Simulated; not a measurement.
System: C₂H₅O₂Si, charge 0, multiplicity 2. It need not be the lowest isomer of its formula. 
Geometry from a B3LYP-D3(BJ)/def2-TZVP optimisation:
SMILES: [CH2]C(=O)O[SiH3]
```xyz
10

C      2.2595     0.3091    -0.1472
C      0.9285    -0.1489     0.1501
O      0.6733    -1.1012     0.8671
O     -0.0494     0.5784    -0.4435
Si    -1.6640     0.1486    -0.1788
H      3.0923    -0.2200     0.2894
H      2.4224     1.1602    -0.7905
H     -1.9281    -1.2122    -0.6830
H     -2.0041     0.2648     1.2518
H     -2.4062     1.1480    -0.9708
```
Charge 0, spin multiplicity 2.

Basis-set convergence of Hartree-Fock and MP2 correlation energies (hartree) with the program. Cores are frozen in the correlated levels unless marked. UHF or UKS for open shells. Spin-orbit coupling is left out. Non-relativistic.

| basis | functions | E(HF) | E(corr, MP2) |
|---|---|---|---|
| cc-pV(D+d)Z | 104 | -517.34032 | -0.69617 |
| cc-pV(T+d)Z | 229 | -517.42533 | -0.87615 |
| cc-pV(Q+d)Z | 434 | -517.44627 | -0.94189 |

Extrapolating the two largest sets (X = 3 and 4) as X^-3: E(corr) = (64·(-0.94189) - 27·(-0.87615))/37 = -0.9899 Eh, an estimate of the basis-set limit. The largest set recovers 95.2 % of it, the smallest 70.3 %.
